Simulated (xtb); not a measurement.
O₂Ti, singlet, geometry from GFN2-xTB (such geometries of metal compounds can be far from the true shape), atoms displaced at random by about 0.06 Å a coordinate; xtb 6.7.1 with GFN2-xTB.

A correct input:

The xtb input:
```
$ xtb mol.xyz --gfn 2 --chrg 0 --uhf 0 --opt --json

# file mol.xyz
3

Ti     0.12191814     0.03858970     0.28335298
O      0.71316965     0.14092099    -1.35085077
O     -1.33995527    -0.20004707     0.52455870
```

It converges to -9.64778 Eh.

Edit:
```diff
-$ xtb mol.xyz --gfn 2 --chrg 0 --uhf 0 --opt --json
+$ xtb mol.xyz --gfn 2 --chrg 0 --uhf 0 --opt --gnf2 --json
```

Q: What happens when this is run?

A: An option is misspelt. The program ignores the option; the run is otherwise unchanged.

Edit:
```diff
-$ xtb mol.xyz --gfn 2 --chrg 0 --uhf 0 --opt --json
+$ xtb mol.xyz --gfn 3 --chrg 0 --uhf 0 --opt --json
```

Q: What happens when this is run?

A: --gfn 3 names no method. The program accepts it and gives the same energy as the correct input, -9.64778 Eh, so here the slip does no harm.

Edit:
```diff
-$ xtb mol.xyz --gfn 2 --chrg 0 --uhf 0 --opt --json
+$ xtb mol.xyz --gfn 2 --chrg 0 --uhf 0 --opt --cycles 2 --json
```

Q: Predict the outcome of the edited job.

A: --cycles 2 stops the optimiser early. The run doesn't converge: `*** FAILED TO CONVERGE GEOMETRY OPTIMIZATION IN 2 ITERATIONS ***`.
